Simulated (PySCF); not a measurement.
Isomers of C5H16Si2, from PBE0-D3(BJ)/def2-SVP geometry optimisation, gas phase (PySCF 2.14.0). One conformer each, no zero-point energy, no frequencies.

Question: Which is lowest in electronic energy at this level?
A. `[CH3:1][CH2:2][CH2:3][C@@H:4]([SiH3:5])[CH2:6][SiH3:7]` with C1–C2–C3–C4 176°, C2–C3–C4–Si5 58°, C3–C4–C6–Si7 59°: A = 1665, B = 1034, C = 671.1 MHz, dipole 0.42 D
B. `[CH3:1][CH2:2][CH2:3][CH2:4][CH2:5][SiH2:6][SiH3:7]` with C1–C2–C3–C4 180°, C2–C3–C4–C5 180°, C3–C4–C5–Si6 180°, C4–C5–Si6–Si7 -56°: A = 3481, B = 540.1, C = 488.2 MHz, dipole 1.10 D
C. `[CH3:1][CH2:2][C:3]([SiH3:4])([SiH3:5])[CH2:6][CH3:7]` with C1–C2–C3–Si4 -60°, C2–C3–C6–C7 177°: A = 1673, B = 1328, C = 1246 MHz, dipole 1.14 D
D. `CC(C)(C)C([SiH3])[SiH3]`: A = 1854, B = 1484, C = 1036 MHz, dipole 1.30 D
E. `[CH3:1][CH:2]([CH3:3])[Si@H:4]([CH3:5])[CH2:6][SiH3:7]` with C1–C2–Si4–C5 67°, C2–Si4–C6–Si7 -54°: A = 2149, B = 1055, C = 855.5 MHz, dipole 1.16 D

Answer: E. That is `C[Si@@H](C(C)C)C[SiH3]`, 14.9 kcal/mol below the next.

| SMILES | mapped SMILES | E (Eh) | relative (kcal/mol) | relative (kJ/mol) | dipole (D) |
| --- | --- | --- | --- | --- | --- |
| CC(C)[Si@H](C)C[SiH3] | [CH3:1][CH:2]([CH3:3])[Si@H:4]([CH3:5])[CH2:6][SiH3:7] | -778.37302 | 0.0 | 0.0 | 1.16 |
| CCCCC[SiH2][SiH3] | [CH3:1][CH2:2][CH2:3][CH2:4][CH2:5][SiH2:6][SiH3:7] | -778.34930 | 14.9 | 62.3 | 1.10 |
| CC(C)(C)C([SiH3])[SiH3] | [CH3:1][C:2]([CH3:3])([CH3:4])[CH:5]([SiH3:6])[SiH3:7] | -778.34516 | 17.5 | 73.1 | 1.30 |
| CCC([SiH3])([SiH3])CC | [CH3:1][CH2:2][C:3]([SiH3:4])([SiH3:5])[CH2:6][CH3:7] | -778.33935 | 21.1 | 88.4 | 1.14 |
| CCC[C@@H]([SiH3])C[SiH3] | [CH3:1][CH2:2][CH2:3][C@@H:4]([SiH3:5])[CH2:6][SiH3:7] | -778.33894 | 21.4 | 89.5 | 0.42 |

Time and hardware: 5 timed runs behind this (PBE0-D3(BJ)/def2-SVP geometry optimisation; inputs of 23 atoms) took 88 s to 8.5 min of wall time each (median 4.2 min), on one thread of various Arm Neoverse and Intel Xeon processors. The hosts were shared with other jobs, which can slow a run.
